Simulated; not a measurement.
Species: C$_{3}$H$_{2}$O, charge 0, multiplicity 1. SMILES: C=C=C=O
Geometry: optimised at B3LYP-D3(BJ)/def2-TZVP.

Wanted: atomisation energy, in kcal/mol. Set-up: dispersion terms only where a functional's name holds one; atomisation electronic, to ground-state atoms; non-relativistic; six Cartesian d functions in 6-31G* and its kin unless marked 5d; spin-orbit terms left out; UHF or UKS for open shells. First-principles rows: single points at B3LYP-D3(BJ) geometries.

| species | coefficient | E at PBE/6-31G*, Eh | E at wB97M-V/def2-TZVPD, Eh |
|---|---|---|---|
| C=C=C=O | -1 | -190.43428 | -190.66515 |
| C atom | +3 | -37.78288 | -37.84643 |
| H atom | +2 | -0.49743 | -0.49411 |
| O atom | +1 | -74.97380 | -75.07806 |

 1 Eh = 627.5095 kcal/mol.

Problem. Work the quantity out at each level.

Solution. 
- PBE/6-31G*: the sum of coefficient times E is 1.11698 Eh, or 700.92 kcal/mol. Result: 700.9 kcal/mol.
- wB97M-V/def2-TZVPD: the sum of coefficient times E is 1.05958 Eh, or 664.90 kcal/mol. Result: 664.9 kcal/mol.
